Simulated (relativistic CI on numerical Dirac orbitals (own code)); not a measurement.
Calculated levels, Hs LXX

Computed by Dirac-Coulomb-Breit CI, KLI orbitals optimised for each configuration, QED by a radiative potential, unscaled Slater integrals (own radial code, finite nucleus).

Configurations in the expansion (outside the closed core [Ar] 3d10): 4s²4p⁶4d³, 4s²4p⁶4d²4f, 4s²4p⁵4d⁴, 4s²4p⁵4d³4f, 4s4p⁶4d⁴, 4s4p⁶4d³4f, 4s²4p⁶4d4f5s, 4s²4p⁶4d²5s, 4s²4p⁶4d²5p, 4s²4p⁵4d³5s, 4s²4p⁶4d²5f, 4s²4p⁶4d5s5p, 4p⁶4d⁴4f, 4s4p⁶4d²4f5s, 4s²4p⁶4d²6s, 4s²4p⁶4d²6p, 4s²4p⁶4d²6f, 4s²4p⁶4d²7p, 4s²4p⁶4d4f², 4s²4p⁶4f³, 4s²4p⁵4d4f³, 4s4p⁶4d4f³, 4s²4p⁶4f²5s, 4p⁶4d⁵, 4p⁵4d⁶, 4p⁵4d⁵4f, 4s²4p⁶4d5s², 4s²4p⁶4f5s², 4s²4p⁵4d4f5s², 4s4p⁶4d4f5s². Double excitations out of closed p, d and f shells are left out; levels of such configurations are missing from the list, as are those of other unlisted configurations, and high levels can miss mixing partners. These lack a partner that the ground configuration has and come out too high: 4s²4p⁶4d²5p, 4s²4p⁵4d³5s, 4s²4p⁶4d²5f, 4s²4p⁶4d²6s, 4s²4p⁶4d²6p.

The lowest level is 4s²4p⁶4d³ ²D3/2, with 43 % of that term; Hund's rules for 4s²4p⁶4d³ give ⁴F with J = 3/2, of which the calculation keeps J, while another term leads.

| No. | Configuration | Term | J | E (eV) | % | Landé g | Lifetime (s) | jj configuration (%) |
| --- | --- | --- | --- | --- | --- | --- | --- | --- |
| 1 | 4s²4p⁶4d³ | ²D | 3/2 | 0.000 | 43 | 0.762 |  | 4d3/2^3 (99) |
| 2 | 4s²4p⁶4d³ | ⁴F | 5/2 | 126.942 | 77 | 1.059 | 4.49e-08 | 4d3/2^2 4d5/2 (99) |
| 3 | 4s²4p⁶4d³ | ⁴P | 3/2 | 130.602 | 37 | 1.145 | 5.80e-08 | 4d3/2^2 4d5/2 (99) |
| 4 | 4s²4p⁶4d³ | ²H | 9/2 | 133.869 | 50 | 1.017 |  | 4d3/2^2 4d5/2 (99) |
| 5 | 4s²4p⁶4d³ | ²G | 7/2 | 134.479 | 50 | 1.025 | 2.36e-05 | 4d3/2^2 4d5/2 (99) |
| 6 | 4s²4p⁶4d³ | ⁴P | 1/2 | 134.590 | 55 | 1.758 | 1.57e-07 | 4d3/2^2 4d5/2 (99) |
| 7 | 4s²4p⁶4d³ | ²D | 5/2 | 151.599 | 53 | 1.190 | 7.46e-07 | 4d3/2^2 4d5/2 (99) |
| 8 | 4s²4p⁶4d³ | ⁴F | 7/2 | 259.875 | 74 | 1.141 | 2.72e-08 | 4d3/2 4d5/2^2 (99) |
| 9 | 4s²4p⁶4d³ | ⁴F | 9/2 | 263.663 | 46 | 1.124 | 4.57e-08 | 4d3/2 4d5/2^2 (99) |
| 10 | 4s²4p⁶4d³ | ⁴P | 3/2 | 266.779 | 39 | 1.086 | 2.56e-08 | 4d3/2 4d5/2^2 (99) |
| 11 | 4s²4p⁶4d³ | ⁴P | 5/2 | 268.775 | 49 | 1.339 | 4.26e-08 | 4d3/2 4d5/2^2 (99) |
| 12 | 4s²4p⁶4d³ | ²P | 1/2 | 269.004 | 55 | 1.556 | 3.72e-08 | 4d3/2 4d5/2^2 (99) |
| 13 | 4s²4p⁶4d³ | ²H | 11/2 | 270.011 | 99 | 1.079 | 1.23e-07 | 4d3/2 4d5/2^2 (99) |
| 14 | 4s²4p⁶4d³ | ²F | 7/2 | 275.892 | 72 | 1.068 | 9.70e-08 | 4d3/2 4d5/2^2 (99) |
| 15 | 4s²4p⁶4d³ | ²F | 5/2 | 276.464 | 46 | 1.062 | 7.36e-08 | 4d3/2 4d5/2^2 (99) |
| 16 | 4s²4p⁶4d³ | ²D | 3/2 | 290.960 | 86 | 0.837 | 6.01e-08 | 4d3/2 4d5/2^2 (99) |
| 17 | 4s²4p⁵4d⁴ | ²P° | 3/2 | 300.589 | 20 | 1.371 | 2.57e-11 | 4p3/2^3 4d3/2^4 (99) |
| 18 | 4s²4p⁶4d³ | ²G | 9/2 | 396.866 | 46 | 1.177 | 2.46e-08 | 4d5/2^3 (99) |
| 19 | 4s²4p⁶4d³ | ²P | 3/2 | 406.035 | 46 | 1.175 | 2.39e-08 | 4d5/2^3 (99) |
| 20 | 4s²4p⁶4d³ | ²D | 5/2 | 412.982 | 56 | 1.177 | 2.23e-08 | 4d5/2^3 (99) |
| 21 | 4s²4p⁵4d⁴ | ⁴D° | 5/2 | 421.786 | 30 | 1.447 | 2.84e-11 | 4p3/2^3 4d3/2^3 4d5/2 (98) |
| 22 | 4s²4p⁵4d⁴ | ⁴P° | 1/2 | 428.067 | 27 | 1.673 | 1.60e-11 | 4p3/2^3 4d3/2^3 4d5/2 (99) |
| 23 | 4s²4p⁵4d⁴ | ²D° | 3/2 | 428.977 | 26 | 1.292 | 3.22e-11 | 4p3/2^3 4d3/2^3 4d5/2 (99) |
| 24 | 4s²4p⁵4d⁴ | ²F° | 7/2 | 429.170 | 25 | 1.194 | 3.34e-11 | 4p3/2^3 4d3/2^3 4d5/2 (98) |
| 25 | 4s²4p⁵4d⁴ | ⁴F° | 9/2 | 429.390 | 26 | 1.169 | 3.42e-11 | 4p3/2^3 4d3/2^3 4d5/2 (99) |
| 26 | 4s²4p⁵4d⁴ | ²H° | 11/2 | 432.907 | 31 | 1.128 | 6.35e-11 | 4p3/2^3 4d3/2^3 4d5/2 (99) |
| 27 | 4s²4p⁵4d⁴ | ²F° | 7/2 | 435.067 | 21 | 1.101 | 2.05e-11 | 4p3/2^3 4d3/2^3 4d5/2 (98) |
| 28 | 4s²4p⁵4d⁴ | ²F° | 5/2 | 438.457 | 24 | 1.033 | 1.81e-11 | 4p3/2^3 4d3/2^3 4d5/2 (97) |
| 29 | 4s²4p⁵4d⁴ | ⁴D° | 3/2 | 442.664 | 21 | 1.359 | 1.90e-11 | 4p3/2^3 4d3/2^3 4d5/2 (97) |
| 30 | 4s²4p⁵4d⁴ | ⁴D° | 5/2 | 444.010 | 22 | 1.195 | 1.08e-11 | 4p3/2^3 4d3/2^3 4d5/2 (96) |
| 31 | 4s²4p⁵4d⁴ | ²G° | 9/2 | 446.291 | 33 | 1.106 | 5.41e-11 | 4p3/2^3 4d3/2^3 4d5/2 (99) |
| 32 | 4s²4p⁵4d⁴ | ²F° | 7/2 | 448.866 | 25 | 1.127 | 3.49e-11 | 4p3/2^3 4d3/2^3 4d5/2 (99) |
| 33 | 4s²4p⁵4d⁴ | ²F° | 5/2 | 448.941 | 26 | 0.901 | 1.73e-12 | 4p3/2^3 4d3/2^3 4d5/2 (71) |
| 34 | 4s²4p⁵4d⁴ | ²D° | 3/2 | 454.787 | 26 | 0.827 | 1.19e-12 | 4p3/2^3 4d3/2^3 4d5/2 (64) |
| 35 | 4s²4p⁵4d⁴ | ⁴D° | 1/2 | 455.760 | 23 | 0.745 | 8.08e-13 | 4p3/2^3 4d3/2^3 4d5/2 (61) |
| 36 | 4s²4p⁶4d²4f | ⁴H° | 7/2 | 469.104 | 44 | 0.815 | 1.16e-10 | 4d3/2^2 4f5/2 (99) |
| 37 | 4s²4p⁶4d²4f | ⁴I° | 9/2 | 470.298 | 56 | 0.813 | 9.47e-11 | 4d3/2^2 4f5/2 (99) |
| 38 | 4s²4p⁶4d²4f | ²P° | 1/2 | 491.909 | 29 | 0.728 | 2.34e-13 | 4d3/2^2 4f5/2 (61) |
| 39 | 4s²4p⁶4d²4f | ²F° | 5/2 | 493.192 | 43 | 0.843 | 9.31e-11 | 4d3/2^2 4f5/2 (98) |
| 40 | 4s²4p⁶4d²4f | ²F° | 7/2 | 520.176 | 26 | 1.079 | 3.16e-12 | 4d3/2^2 4f7/2 (90) |
| 41 | 4s²4p⁶4d²4f | ²D° | 3/2 | 521.895 | 26 | 0.839 | 1.29e-13 | 4d3/2^2 4f5/2 (53) |
| 42 | 4s²4p⁶4d²4f | ⁴F° | 5/2 | 523.005 | 22 | 1.093 | 7.36e-13 | 4d3/2^2 4f7/2 (80) |
| 43 | 4s²4p⁶4d²4f | ⁴I° | 11/2 | 523.952 | 28 | 1.014 | 4.07e-12 | 4d3/2^2 4f7/2 (90) |
| 44 | 4s²4p⁶4d²4f | ⁴H° | 9/2 | 524.761 | 29 | 1.036 | 3.87e-12 | 4d3/2^2 4f7/2 (90) |
| 45 | 4s²4p⁶4d²4f | ²P° | 3/2 | 525.896 | 27 | 1.429 | 6.38e-13 | 4d3/2^2 4f7/2 (73) |
| 46 | 4s²4p⁶4d²4f | ²F° | 5/2 | 528.377 | 28 | 0.910 | 1.05e-13 | 4d3/2^2 4f5/2 (62) |
| 47 | 4s²4p⁶4d²4f | ²F° | 7/2 | 542.251 | 31 | 1.146 | 4.20e-12 | 4d3/2^2 4f7/2 (84) |
| 48 | 4s²4p⁵4d⁴ | ⁶D° | 7/2 | 551.060 | 27 | 1.381 | 1.36e-11 | 4p3/2^3 4d3/2^2 4d5/2^2 (93) |
| 49 | 4s²4p⁵4d⁴ | ⁶D° | 9/2 | 551.690 | 26 | 1.242 | 4.62e-11 | 4p3/2^3 4d3/2^2 4d5/2^2 (98) |
| 50 | 4s²4p⁵4d⁴ | ⁴P° | 1/2 | 555.444 | 33 | 1.587 | 4.50e-11 | 4p3/2^3 4d3/2^2 4d5/2^2 (99) |
| 51 | 4s²4p⁵4d⁴ | ⁴G° | 11/2 | 556.768 | 35 | 1.187 | 3.90e-11 | 4p3/2^3 4d3/2^2 4d5/2^2 (99) |
| 52 | 4s²4p⁵4d⁴ | ⁴F° | 3/2 | 557.069 | 27 | 1.292 | 9.27e-12 | 4p3/2^3 4d3/2^2 4d5/2^2 (96) |
| 53 | 4s²4p⁵4d⁴ | ⁶P° | 5/2 | 558.298 | 24 | 1.357 | 3.76e-11 | 4p3/2^3 4d3/2^2 4d5/2^2 (99) |
| 54 | 4s²4p⁵4d⁴ | ⁴I° | 13/2 | 560.379 | 45 | 1.143 | 4.74e-11 | 4p3/2^3 4d3/2^2 4d5/2^2 (99) |
| 55 | 4s²4p⁵4d⁴ | ⁴F° | 7/2 | 561.129 | 22 | 1.061 | 1.05e-11 | 4p3/2^3 4d3/2^2 4d5/2^2 (97) |
| 56 | 4s²4p⁵4d⁴ | ⁴G° | 11/2 | 562.453 | 30 | 1.147 | 7.82e-11 | 4p3/2^3 4d3/2^2 4d5/2^2 (99) |
| 57 | 4s²4p⁵4d⁴ | ²K° | 15/2 | 563.403 | 56 | 1.113 | 7.21e-05 | 4p3/2^3 4d3/2^2 4d5/2^2 (100) |
| 58 | 4s²4p⁵4d⁴ | ²G° | 9/2 | 563.592 | 31 | 1.151 | 2.67e-11 | 4p3/2^3 4d3/2^2 4d5/2^2 (98) |
| 59 | 4s²4p⁵4d⁴ | ⁴F° | 7/2 | 564.009 | 27 | 1.228 | 9.03e-12 | 4p3/2^3 4d3/2^2 4d5/2^2 (96) |
| 60 | 4s²4p⁵4d⁴ | ⁴F° | 5/2 | 564.731 | 22 | 1.085 | 3.24e-11 | 4p3/2^3 4d3/2^2 4d5/2^2 (98) |
| 61 | 4s²4p⁵4d⁴ | ⁴P° | 3/2 | 566.672 | 25 | 1.431 | 7.42e-12 | 4p3/2^3 4d3/2^2 4d5/2^2 (95) |
| 62 | 4s²4p⁵4d⁴ | ²H° | 9/2 | 566.823 | 40 | 1.070 | 1.00e-11 | 4p3/2^3 4d3/2^2 4d5/2^2 (96) |
| 63 | 4s²4p⁵4d⁴ | ⁴D° | 5/2 | 567.341 | 25 | 1.209 | 4.97e-12 | 4p3/2^3 4d3/2^2 4d5/2^2 (94) |
| 64 | 4s²4p⁵4d⁴ | ⁴D° | 7/2 | 570.213 | 27 | 1.137 | 2.92e-12 | 4p3/2^3 4d3/2^2 4d5/2^2 (89) |
| 65 | 4s²4p⁵4d⁴ | ²I° | 13/2 | 570.843 | 57 | 1.086 | 7.00e-11 | 4p3/2^3 4d3/2^2 4d5/2^2 (99) |
| 66 | 4s²4p⁵4d⁴ | ²F° | 5/2 | 571.246 | 28 | 1.035 | 2.51e-12 | 4p3/2^3 4d3/2^2 4d5/2^2 (92) |
| 67 | 4s²4p⁵4d⁴ | ²G° | 9/2 | 571.420 | 33 | 1.115 | 3.88e-12 | 4p3/2^3 4d3/2^2 4d5/2^2 (92) |
| 68 | 4s²4p⁵4d⁴ | ²H° | 11/2 | 571.621 | 50 | 1.076 | 3.18e-12 | 4p3/2^3 4d3/2^2 4d5/2^2 (90) |
| 69 | 4s²4p⁵4d⁴ | ²D° | 3/2 | 574.435 | 42 | 0.818 | 5.33e-12 | 4p3/2^3 4d3/2^2 4d5/2^2 (97) |
| 70 | 4s²4p⁵4d⁴ | ⁴G° | 7/2 | 576.266 | 27 | 1.091 | 1.79e-12 | 4p3/2^3 4d3/2^2 4d5/2^2 (78) |

Energies count from the lowest computed level; ° marks odd parity; lifetimes are radiative, by E1, M1, E2, M2, E3 decay to levels of this space only; some are left blank where a channel outside the calculation adds to the decay or the decay crosses a small, uncertain gap. Filled j subshells are mostly left out of the jj labels.

The mean weight of the leading LS term, summed over parents, in these 70 levels is 38 %, and that of the leading jj configuration (from the same eigenvectors) 93 %, so jj coupling describes them better and the LS labels are nominal.

At this charge energies of transitions that change n are usually good to better than 1 %, and those within a shell (Δn = 0) to a few per cent.

LS names give the leading component of a level, which can be under half, so a name can repeat, a term be missing and a line seem to break the LS rules.

Cost: the run behind this took 19 s of wall time on one thread of Intel Xeon Platinum 8488C (Sapphire Rapids). The host was shared, so the time is rough.
